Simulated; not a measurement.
Reactions of `[SiH3][O][GaH][SH]`.

Gas-phase electronic energies from the program, PBE0-D4/def2-TZVP geometries. CBS: MP2 limit from def2 TZ/QZ plus the TZ coupled-cluster correction, frozen cores. This one scheme is used for every species. Double bonds are as drawn, so ΔE can hold a change between cis and trans. For Br, Ga, Mg outer-core shells are correlated without core-valence functions, which leaves a few kJ/mol of doubt a bond. Scalar relativity is left out up to krypton. One conformer a species, not always the lowest.

Order these by ΔE at CCSD(T)/CBS, lowest first. (An estimate is asked.)
A. `[SiH3][O][GaH][SH]` + `C/C=C/CCC` → `C/C=[CH]\[GaH][SH]` + `CCCO[SiH3]`
B. `[SiH3][O][GaH][SH]` + H–F → `[F][GaH][SH]` + silanol
C. `[SiH3][O][GaH][SH]` + `C[NH][Ga]([F])[F]` → `C[NH][GaH][SH]` + `[F][Ga]([F])[O][SiH3]`
D. `[SiH3][O][GaH][SH]` + `BCl` → `[SH][GaH][Cl]` + `BO[SiH3]`
E. `[SiH3][O][GaH][SH]` + `CC(C)=N` → `CC(C)=N[SiH3]` + `[OH][GaH][SH]`
F. `[SiH3][O][GaH][SH]` + H₂ → `[SH][GaH2]` + silanol
G. `[SiH3][O][GaH][SH]` + `[Cl][Mg][Br]` → `[SiH3][O][GaH][Br]` + `[SH][Mg][Cl]`

D (-20.1 kcal/mol), B (-1.3 kcal/mol), C (+4.3 kcal/mol), G (+8.8 kcal/mol), F (+15.1 kcal/mol), E (+18.2 kcal/mol), A (+32.0 kcal/mol).

Largest T1 diagnostic: 0.014, for `[F][Ga]([F])[O][SiH3]`.

Wall-clock times of runs on species here: PBE0-D4/def2-TZVP vibrational analysis (17 runs), 0.15 s to 4.8 min each. They ran on 2 to 4 threads of various AMD EPYC, Arm Neoverse and Intel Xeon processors (where recorded), plus one NVIDIA H100 GPU for one of the runs. Some shared hosts and GPUs; development build.
